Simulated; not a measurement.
`[SiH3]OBCl` + `[ZnH2]` → `Cl[BH][ZnH]` + `O[SiH3]`  (formal exchange of groups at a B–O bond)

Calculated with an electronic-structure code (gas phase, PBE0-D4/def2-TZVP geometries, no zero-point term in ΔE). CCSD(T)/CBS is the MP2 limit (def2-TZVPP, def2-QZVPP) plus CCSD(T) − MP2 in def2-TZVPP, frozen cores. This one scheme is used for every species. Functionals use def2-TZVPP. B3LYP here is the variant with VWN-RPA as its local correlation; programs differ in this. HSE06 is defined as in plane-wave codes. Scalar relativity is left out up to krypton. Each species was taken in one conformer, which may not be the lowest.

```
             level  ΔE (kcal/mol)  difference from CCSD(T)/CBS
       LDA (SPW92)           40.7                          1.7
            PBE-D4           38.1                         -0.9
         revPBE-D4           38.3                         -0.7
           BLYP-D4           40.4                          1.4
         r2SCAN-D4           40.7                          1.7
            B97M-V           43.1                          4.1
           PBE0-D4           39.1                          0.1
          B3LYP-D4           41.1                          2.1
        r2SCANh-D4           40.9                          1.9
          HSE06-D4           39.0                          0.0
          BHLYP-D4           42.6                          3.6
      CAM-B3LYP-D4           42.1                          3.1
           ωB97X-V           40.2                          1.2
           ωB97M-V           40.6                          1.6
            B2PLYP           40.4                          1.4
               PBE           37.2                         -1.8
            revPBE           35.8                         -3.2
              BLYP           38.5                         -0.5
            r2SCAN           40.5                          1.5
              PBE0           38.3                         -0.7
           r2SCANh           40.6                          1.6
           r2SCAN0           40.8                          1.8
             BHLYP           41.5                          2.5
         CAM-B3LYP           41.3                          2.3
           LC-ωPBE           39.0                          0.0
RPA@PBE/def2-TZVPP           39.0                          0.0
       HF/def2-SVP           45.7                          6.7
      MP2/def2-SVP           44.8                          5.8
     CCSD/def2-SVP           43.5                          4.5
  CCSD(T)/def2-SVP           43.5                          4.5
     HF/def2-TZVPP           43.2                          4.2
    MP2/def2-TZVPP           40.6                          1.6
SCS-MP2/def2-TZVPP           40.7                          1.7
   CCSD/def2-TZVPP           40.1                          1.1
CCSD(T)/def2-TZVPP           40.0                          1.0
     HF/def2-QZVPP           43.3                          4.3
    MP2/def2-QZVPP           40.1                          1.1
SCS-MP2/def2-QZVPP           40.2                          1.2
     MP2/CBS(def2)           39.6                          0.6
    CCSD/CBS(def2)           39.1                          0.1
       CCSD(T)/CBS           39.0                            0
```

Largest T1 diagnostic among the species: 0.016.

At CCSD(T), def2-SVP lies +4.6 kcal/mol from the extrapolated value and def2-TZVPP +1.0 kcal/mol. Leaving LDA and LC-ωPBE aside and taking each functional with its dispersion term where it has one, the values spread over 5.0 kcal/mol, from PBE-D4 to B97M-V. LDA lies +3.5 kcal/mol from PBE without D4.

Wall times of runs on species here (3 to 8 atoms): revPBE-D4/def2-TZVPP single point (4 runs), 0.65 to 2.9 s each; BHLYP-D4/def2-TZVPP single point (4 runs), 0.75 to 4.9 s each; CCSD(T)/def2-SVP single point (2 runs), 0.4 to 4 s each; MP2/def2-QZVPP single point, 4.3 s; wB97M-V/def2-TZVPP single point (4 runs), 2.7 to 19 s each; PBE0-D4/def2-TZVP vibrational analysis (4 runs), 9 s to 3.2 min each. They ran on 2 threads of Arm Neoverse V1 (where recorded). Some hosts were shared with other jobs. The program was a development build.
